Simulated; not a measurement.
Reactions of `[CH3][Ga]([Cl])[N]=C=O`.

Computed with an electronic-structure code on PBE0-D4/def2-TZVP structures; ΔE is electronic, products minus reactants. CCSD(T)/CBS adds triple-zeta CCSD(T) − MP2 to the extrapolated MP2 energy (def2 sets, frozen cores). This one scheme is used for every species, atoms too. Functionals use def2-TZVPP. No spin–orbit coupling; open shells (•) take unrestricted orbitals. Spin–orbit coupling would lower the free atoms: a little for Cl. Elements past krypton have def2 core potentials. Bonds to Ga, I are less sure, by a few kJ/mol each and by 10 to 20 or more in all where they break to atoms, as the def2 sets lack core-valence functions. Scalar relativity is left out up to krypton. Each species was taken in one conformer, which may not be the lowest.

| reaction | CCSD(T)/CBS(def2) (kcal/mol) |
| --- | --- |
| `[CH3][Ga]([Cl])[N]=C=O` → `[CH2]` (triplet) + `O=C=[N][GaH][Cl]` | 115.6 |
| `[CH3][Ga]([Cl])[N]=C=O` → `[CH3][Ga][Cl]`• + `[N]=C=O`• | 110.3 |
| `[CH3][Ga]([Cl])[N]=C=O` + `[OH][AlH][AlH2]` → `[CH3][Al]([OH])[AlH2]` + `O=C=[N][GaH][Cl]` | ? |
| `[CH3][Ga]([Cl])[N]=C=O` + H₂ → `[CH3][GaH][N]=C=O` + HCl | ? |
| `[CH3][Ga]([Cl])[N]=C=O` + HCl → `O=C=[N][Ga]([Cl])[Cl]` + CH₄ | -24.4 |
| `[CH3][Ga]([Cl])[N]=C=O` + NH₃ → `[CH3][Ga]([NH2])[Cl]` + `N=C=O` | 9.5 |
| `[CH3][Ga]([Cl])[N]=C=O` + H₂ → `O=C=[N][GaH][Cl]` + CH₄ | -4.6 |
| `[CH3][Ga]([Cl])[N]=C=O` → Cl• + `[CH3][Ga][N]=C=O`• | 109.1 |
| `[CH3][Ga]([Cl])[N]=C=O` + HI → `[CH3][Ga]([Cl])[I]` + `N=C=O` | ? |
| `[CH3][Ga]([Cl])[N]=C=O` + CH₃OH → `C[O][Ga]([CH3])[Cl]` + `N=C=O` | 7.5 |

Fill in the missing values. (An estimate is asked.)

The program gave: `[CH3][Ga]([Cl])[N]=C=O` + `[OH][AlH][AlH2]` → `[CH3][Al]([OH])[AlH2]` + `O=C=[N][GaH][Cl]`: +1.3 kcal/mol; `[CH3][Ga]([Cl])[N]=C=O` + H₂ → `[CH3][GaH][N]=C=O` + HCl: +26.0 kcal/mol; `[CH3][Ga]([Cl])[N]=C=O` + HI → `[CH3][Ga]([Cl])[I]` + `N=C=O`: -11.6 kcal/mol.

Largest T1 diagnostic: 0.026, for `[N]=C=O`•, so its coupled-cluster energy is less sure.

Wall-clock times of runs on species here (2 to 11 atoms): PBE0-D4/def2-TZVPP single point (20 runs), 0.05 to 11 s each on 2 to 4 threads; CCSD(T)/def2-TZVPP single point (20 runs), 0.1 s to 8 min each on 2 to 4 threads, plus one NVIDIA H100 GPU for one of the runs; PBE0-D4/def2-TZVP relaxation (20 runs), 0.15 s to 3.6 min each on 2 to 4 threads; PBE0-D4/def2-TZVP vibrational analysis (20 runs), 0.15 s to 4.1 min each on 2 to 4 threads. They ran on various AMD EPYC and Arm Neoverse processors (where recorded). Some hosts and some GPUs were shared with other jobs. The program was a development build.
